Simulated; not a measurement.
**One reagent, a row of partners**

Four-centre ligand exchange: HBr meets different compounds of B. Each row is one chosen step, not always the lowest open to these reactants.

Gas-phase electronic energies, without zero-point energy, by CCSD(T) at an estimated basis limit (MP2 extrapolated from triple and quadruple zeta, plus CCSD(T) − MP2 in triple zeta); the program, def2-TZVPP and QZVPP, frozen cores, on PBE0-D4/def2-TZVP structures. Extrapolation: Hartree–Fock as exp(−7.88 √X), correlation as X^−2.97. All energies, in kcal/mol, count from the separated reactants, without counterpoise correction; the start and end structures are the complexes reached by relaxing down from the saddle, and deeper ones may exist. Brackets give SMILES, or, where every atom is bracketed, only which atoms are joined. Steps whose reference was doubtful or whose search ended elsewhere are left out.

| reactants | products | broken | formed | start structure | saddle | end structure | saddle by PBE-D4/TZ |
| --- | --- | --- | --- | --- | --- | --- | --- |
| CH₆BN ([BH2][NH][CH3]) + HBr | BH₂Br ([BH2][Br]) + CH₅N ([CH3][NH2]), still joined by a dative B–N bond | Br–H, B–N | B–Br, H–N | -3.20 | 11.17 | -21.04 | 6.88 |
| BNH₂F₂ ([NH2][B]([F])[F]) + HBr | BBrF₂ ([F][B]([F])[Br]) + NH₃, still joined by a dative B–N bond | Br–H, B–N | B–Br, H–N | -2.00 | 12.14 | -13.50 | 6.23 |
| BH₃S ([BH2][SH]) + HBr | BH₂Br ([BH2][Br]) + H₂S, still joined by a dative B–S bond | Br–H, B–S | B–Br, H–S | -1.93 | 12.43 | -8.11 | 4.04 |
| BCl₃ ([Cl][B]([Cl])[Cl]) + HBr | BBrCl₂ ([Cl][B]([Cl])[Br]) + HCl | Br–H, B–Cl | B–Br, Cl–H | -2.17 | 23.84 | -0.40 | 15.67 |
| BH₂O₂F ([OH][B]([OH])[F]) + HBr | BH₂BrO₂ ([OH][B]([OH])[Br]) + HF | Br–H, B–F | B–Br, F–H | -3.94 | 34.62 | 7.68 | 26.29 |
| BH₂F ([BH2][F]) + HBr | BH₂Br ([BH2][Br]) + HF | Br–H, B–F | B–Br, F–H | -2.20 | ? | 9.72 | 12.99 |

(1) Fit a straight line of the saddle against the PBE-D4 saddle to the 5 complete rows, and use it to predict the missing value.

(2) How do the PBE-D4 saddles lie against the coupled-cluster estimate?

The T1 diagnostic stays at or below 0.015. The filled d shells of Br are correlated in sets not built for that, so values that involve them are less sure.

For scale, one of the runs: CCSD(T)/def2-TZVPP, 239 basis functions, launched by `dft run in.yaml --threads 8 --pin off --events-out ev --progress --plain --max-ram 19148MiB`. Time: 99 s of wall clock on 8 CPU threads of an Arm Neoverse V1; the host was shared. Peak host memory: 4.8 GiB.

## Answers

(1) Means: x̄ = 11.82, ȳ = 18.84. Σ(x − x̄)(y − ȳ) = 372.8 and Σ(x − x̄)² = 340.4, so the slope is 1.095 (correlation 0.99). For x = 12.99: y = 18.84 + 1.095 × (12.99 − (11.82)) = 20.12 kcal/mol. The calculation gives 21.35 kcal/mol, so the line misses by 1.23 kcal/mol.

Above its own start structure that saddle lies 23.55 kcal/mol.

(2) All lower, by 4.29 to 8.39 kcal/mol.
